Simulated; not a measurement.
Values are calculated unless marked as measured or tabulated.
Ionisation ladder of rhenium, from Re22+ to Re43+. Each ion is in the ground configuration listed by NIST, and IE = E(next ion) - E(this ion). Level of theory: Dirac Kohn-Sham, BLYP, spin-unpolarised, spherical densities, finite nucleus; open shells fill j = l - 1/2 first; Fermi nuclear charge, rms radius 5.3698 fm (a radial shooting solver on a logarithmic mesh with Libxc functionals).

species,configuration,E (hartree),"IE, Delta-SCF (eV)",-e(HOMO) (eV),HOMO,<r> HOMO (bohr),"IE, NIST (eV)",kind,error (eV)
Re22+,[Kr] 4d10 4f7,-16516.6773,639.62,616.78,4f7/2,0.471,670,theory,-30.4
Re23+,[Kr] 4d10 4f6,-16493.1719,689.97,666.40,4f5/2,0.459,720,theory,-30.0
Re24+,[Kr] 4d10 4f5,-16467.8161,737.88,713.73,4f5/2,0.452,760,theory,-22.1
Re25+,[Kr] 4d10 4f4,-16440.6997,786.94,762.22,4f5/2,0.445,810,theory,-23.1
Re26+,[Kr] 4d10 4f3,-16411.7802,837.14,811.85,4f5/2,0.438,860,theory,-22.9
Re27+,[Kr] 4d10 4f2,-16381.0160,888.45,862.61,4f5/2,0.431,910,theory,-21.5
Re28+,[Kr] 4d10 4f1,-16348.3660,940.86,914.48,4f5/2,0.425,953,theory,-12.1
Re29+,[Kr] 4d10,-16313.7899,1194.5,1169.1,4d5/2,0.442,1194,theory,+0.5
Re30+,[Kr] 4d9,-16269.8946,1245.6,1219.9,4d5/2,0.438,1242,theory,+3.6
Re31+,[Kr] 4d8,-16224.1192,1297.4,1271.4,4d5/2,0.435,1294,theory,+3.4
Re32+,[Kr] 4d7,-16176.4414,1349.7,1323.5,4d5/2,0.431,1349,theory,+0.7
Re33+,[Kr] 4d6,-16126.8392,1402.7,1376.1,4d5/2,0.428,1402,theory,+0.7
Re34+,[Kr] 4d5,-16075.2907,1456.2,1429.4,4d5/2,0.424,1454,theory,+2.2
Re35+,[Kr] 4d4,-16021.7746,1531.0,1503.5,4d3/2,0.415,1530,theory,+1.0
Re36+,[Kr] 4d3,-15965.5109,1586.5,1558.7,4d3/2,0.411,1583,theory,+3.5
Re37+,[Kr] 4d2,-15907.2088,1642.5,1614.4,4d3/2,0.408,1641,theory,+1.5
Re38+,[Kr] 4d1,-15846.8476,1699.1,1670.7,4d3/2,0.405,1696,theory,+3.1
Re39+,[Kr],-15784.4071,1915.3,1887.5,4p3/2,0.413,1912,theory,+3.3
Re40+,[Ar] 3d10 4s2 4p5,-15714.0206,1971.1,1943.1,4p3/2,0.411,1966,theory,+5.1
Re41+,[Ar] 3d10 4s2 4p4,-15641.5847,2027.1,1999.1,4p3/2,0.409,2025,theory,+2.1
Re42+,[Ar] 3d10 4s2 4p3,-15567.0892,2083.4,2055.2,4p3/2,0.407,2080,theory,+3.4
Re43+,[Ar] 3d10 4s2 4p2,-15490.5259,2248.5,2218.8,4p1/2,0.384,2240,theory,+8.5

Reference values: NIST Atomic Spectra Database (exp. = measured, semi-emp. = semi-empirical, theory = theoretical value adopted there). The ionisation energy per charge of the ion left behind rises most, in proportion, at Re29+ ([Kr] 4d10), from 32.444 to 39.815 eV. Spin polarisation and multiplet splitting are left out, so open shells lie too high by an amount that depends on their filling.

Beside tabulated values, note that spin-unpolarised runs miss the spin-polarisation part of the exchange energy of open shells.

Run times: 23 timed runs behind this needed 0.1 to 0.17 s of wall time each (median 0.13 s), on one thread (processor not recorded).
